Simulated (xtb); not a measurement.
xtb input (GFN2-xTB):

```bash
xtb mol.xyz --gfn 2 --ohess tight --chrg 0 --uhf 1
```
mol.xyz:
```
9

C     -0.32899363    -1.28669698    -0.19205158
C     -1.34775691    -0.44098066    -0.08675369
C     -0.88756376     0.87672716     0.08569016
N      0.41091360     1.26213509     0.18722315
C      1.27066932     0.24073903     0.04772092
N      0.95234143    -1.05300106    -0.13079500
H     -2.35853526    -0.67440232    -0.14562563
H     -1.64930405     1.68373948     0.15370192
H      2.34900208     0.49746742     0.15179978
```

Output:

```
           -------------------------------------------------
          |                Calculation Setup                |
           -------------------------------------------------

           -------------------------------------------------
          |                 G F N 2 - x T B                 |
           -------------------------------------------------

        Reference                      10.1021/acs.jctc.8b01176
      * Hamiltonian:
        H0-scaling (s, p, d)           1.850000    2.230000    2.230000
        zeta-weighting                 0.500000
      * Dispersion:
        s8                             2.700000
        a1                             0.520000
        a2                             5.000000
        s9                             5.000000
      * Repulsion:
        kExp                           1.500000    1.000000
        rExp                           1.000000
      * Coulomb:
        alpha                          2.000000
        third order                    shell-resolved
        anisotropic                    true
        a3                             3.000000
        a5                             4.000000
        cn-shift                       1.200000
        cn-exp                         4.000000
        max-rad                        5.000000

          ...................................................
          :                      SETUP                      :
          :.................................................:
          :  # basis functions                  27          :
          :  # atomic orbitals                  27          :
          :  # shells                           15          :
          :  # electrons                        29          :
          :  max. iterations                   250          :
          :  Hamiltonian                  GFN2-xTB          :
          :  restarted?                      false          :
          :  GBSA solvation                  false          :
          :  PC potential                    false          :
          :  electronic temp.          300.0000000     K    :
          :  accuracy                    1.0000000          :
          :  -> integral cutoff          0.2500000E+02      :
          :  -> integral neglect         0.1000000E-07      :
          :  -> SCF convergence          0.1000000E-05 Eh   :
          :  -> wf. convergence          0.1000000E-03 e    :
          :  Broyden damping             0.4000000          :
          :  net charge                          0          :
          :  unpaired electrons                  1          :
          ...................................................

 iter      E             dE          RMSdq      gap      omega  full diag
   1    -16.0225229 -0.160225E+02  0.556E+00    1.58       0.0  T
   2    -16.0409401 -0.184172E-01  0.380E+00    0.87       1.0  T
   3    -16.0414882 -0.548067E-03  0.207E+00    1.48       1.0  T
   4    -16.0530916 -0.116034E-01  0.611E-01    0.89       1.0  T
   5    -16.0577313 -0.463977E-02  0.180E-01    1.12       1.0  T
   6    -16.0578298 -0.984469E-04  0.569E-02    1.10       1.0  T
[...]

     #   Z          #   Z                                           value/Å
     1   6 C        2   6 C                                       1.3812003
     2   6 C        3   6 C                                       1.3931687 (max)
     3   6 C        4   7 N                                       1.3200303
     4   7 N        5   6 C                                       1.3114994
     1   6 C        6   7 N                                       1.2878423
     5   6 C        6   7 N                                       1.3247755
     2   6 C        7   1 H                                       1.0769097 (min)
     3   6 C        8   1 H                                       1.0827998
     5   6 C        9   1 H                                       1.0809216

 * 3 distinct bonds (by element types)

   Z      Z             #   av. dist./Å        max./Å        min./Å
   1 H    6 C           3     1.0802104     1.0827998     1.0769097
   6 C    6 C           2     1.3871845     1.3931687     1.3812003
   6 C    7 N           4     1.3110369     1.3247755     1.2878423

           -------------------------------------------------
          |               Frequency Printout                |
           -------------------------------------------------
 projected vibrational frequencies (cm⁻¹)
eigval :       -0.00    -0.00     0.00     0.00     0.00     0.00
eigval :      202.93   387.01   589.31   639.92   673.59   780.07
eigval :      891.98   899.46   928.34  1072.23  1115.43  1154.22
eigval :     1205.60  1226.77  1337.30  1399.25  1487.87  1605.74
eigval :     3038.24  3064.27  3107.39
 reduced masses (amu)
   1: 12.18   2: 12.36   3: 12.00   4: 11.77   5: 11.52   6: 11.29   7:  8.86   8: 11.94
   9: 12.60  10: 11.93  11: 10.22  12:  4.92  13:  3.11  14:  4.87  15: 12.38  16:  4.16
  17: 11.35  18:  4.24  19:  4.41  20:  9.79  21: 10.88  22: 10.61  23: 11.65  24: 12.71
  25:  1.80  26:  1.81  27:  1.86
 IR intensities (km·mol⁻¹)
   1:  0.38   2:  0.70   3:  0.10   4:  0.29   5:  0.34   6:  0.50   7:  3.79   8:  5.34
   9: 15.29  10:  0.55  11: 20.28  12:  0.28  13:  0.65  14:  0.06  15: 76.60  16: 15.69
  17:  4.00  18:  3.52  19:  0.80  20:  3.99  21:  7.34  22: 26.95  23:120.28  24: 57.07
  25: 13.32  26: 15.13  27: 19.90
 Raman intensities (Ä⁴*amu⁻¹)
   1:  0.00   2:  0.00   3:  0.00   4:  0.00   5:  0.00   6:  0.00   7:  0.00   8:  0.00
   9:  0.00  10:  0.00  11:  0.00  12:  0.00  13:  0.00  14:  0.00  15:  0.00  16:  0.00
  17:  0.00  18:  0.00  19:  0.00  20:  0.00  21:  0.00  22:  0.00  23:  0.00  24:  0.00
  25:  0.00  26:  0.00  27:  0.00
 output can be read by thermo (or use thermo option).
 writing <g98.out> molden fake output.
 recommended (thermochemical) frequency scaling factor: 1.0
           -------------------------------------------------
          |             Thermodynamic Functions             |
           -------------------------------------------------

cs  symmetry found (for desy threshold:  0.10E+00) used in thermo

          ...................................................
          :                      SETUP                      :
          :.................................................:
          :  # frequencies                          21      :
          :  # imaginary freq.                       0      :
          :  linear?                             false      :
          :  only rotor calc.                    false      :
          :  symmetry                               cs      :
          :  rotational number                       1      :
          :  scaling factor                  1.0000000      :
          :  rotor cutoff                   50.0000000 cm⁻¹ :
          :  imag. cutoff                  -20.0000000 cm⁻¹ :
          :.................................................:

    mode    ω/cm⁻¹     T·S(HO)/kcal·mol⁻¹    T·S(FR)/kcal·mol⁻¹   T·S(vib)
   ------------------------------------------------------------------------
Note: The following floating-point exceptions are signalling: IEEE_UNDERFLOW_FLAG IEEE_DENORMAL
normal termination of xtb
       1    202.93    -0.62801 ( 99.63%)    -0.64132 (  0.37%)    -0.62806
   ------------------------------------------------------------------------

   temp. (K)  partition function   enthalpy   heat capacity  entropy
                                   cal/mol     cal/K/mol   cal/K/mol   J/K/mol
 298.15  VIB   2.39                 1053.080      9.938      5.262
         ROT  0.725E+05              888.752      2.981     25.221
         INT  0.173E+06             1941.832     12.918     30.483
         TR   0.680E+27             1481.254      4.968     39.001
         TOT                        3423.0863    17.8866    69.4837   290.7199

       T/K    H(0)-H(T)+PV         H(T)/Eh          T*S/Eh         G(T)/Eh
   ------------------------------------------------------------------------
    298.15    0.545504E-02    0.665257E-01    0.330140E-01    0.335118E-01
   ------------------------------------------------------------------------

         :::::::::::::::::::::::::::::::::::::::::::::::::::::
         ::                  THERMODYNAMIC                  ::
         :::::::::::::::::::::::::::::::::::::::::::::::::::::
         :: total free energy         -15.796901409421 Eh   ::
         ::.................................................::
         :: total energy              -15.830413173053 Eh   ::
         :: zero point energy           0.061070686592 Eh   ::
         :: G(RRHO) w/o ZPVE           -0.027558922960 Eh   ::
         :: G(RRHO) contrib.            0.033511763632 Eh   ::
         :::::::::::::::::::::::::::::::::::::::::::::::::::::

optimized geometry written to: xtbopt.xyz

           -------------------------------------------------
          | TOTAL ENERGY              -15.830413173053 Eh   |
          | TOTAL ENTHALPY            -15.763887451145 Eh   |
          | TOTAL FREE ENERGY         -15.796901409421 Eh   |
          | GRADIENT NORM               0.000291314411 Eh/α |
          | HOMO-LUMO GAP               1.445365988324 eV   |
           -------------------------------------------------

------------------------------------------------------------------------
------------------------------------------------------------------------
 total:
 SCF:
 ANC optimizer:
 analytical hessian:
```
